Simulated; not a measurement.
Mulliken charges of `C[O][Mo](=[O])(=[O])[F]` from ωB97M-V/def2-TZVPP (PBE0-D4/def2-TZVP geometry).

```json
{"atom": "C1", "x (Å)": "0.197", "y (Å)": "-1.219", "z (Å)": "0.964", "charge (e)": "-0.145"}
{"atom": "O2", "x (Å)": "0.471", "y (Å)": "0.076", "z (Å)": "0.478", "charge (e)": "-0.489"}
{"atom": "Mo3", "x (Å)": "-0.099", "y (Å)": "1.168", "z (Å)": "-0.885", "charge (e)": "1.638"}
{"atom": "O4", "x (Å)": "-1.179", "y (Å)": "0.314", "z (Å)": "-1.835", "charge (e)": "-0.493"}
{"atom": "O5", "x (Å)": "1.208", "y (Å)": "1.592", "z (Å)": "-1.840", "charge (e)": "-0.509"}
{"atom": "F6", "x (Å)": "-0.908", "y (Å)": "2.680", "z (Å)": "-0.194", "charge (e)": "-0.402"}
{"atom": "H7", "x (Å)": "1.091", "y (Å)": "-1.836", "z (Å)": "0.853", "charge (e)": "0.135"}
{"atom": "H8", "x (Å)": "-0.633", "y (Å)": "-1.675", "z (Å)": "0.419", "charge (e)": "0.131"}
{"atom": "H9", "x (Å)": "-0.059", "y (Å)": "-1.146", "z (Å)": "2.023", "charge (e)": "0.133"}
```

Task: By hand: the dipole of these point charges (1 e Å = 4.8032 D).

Result: Σ q r = (-0.033, -0.609, 0.535) e Å, of length 0.811 e Å = 3.90 D.

Task: How does the dipole of the full density compare? (Best estimate.)

Result: the program gave: (-0.010, -0.496, 0.568) e Å, 3.62 D; the point charges give 1.08 times that, at 8° from its direction.

Point charges leave out the atoms' own dipoles, such as those of lone pairs, and Mulliken's split depends on the basis, so the close match here is no proof of good charges.

Wall-clock times of runs on this molecule (9 atoms): PBE0-D4/def2-TZVPP single point, 3.7 s; B97M-V/def2-TZVPP single point, 12 s; wB97M-V/def2-TZVPP single point, 15 s; PBE0-D4/def2-TZVP relaxation, 48 s; PBE0-D4/def2-TZVP vibrational analysis, 2.7 min. They ran on 4 threads of Arm Neoverse V1. The hosts were shared with other jobs. The program was a development build.
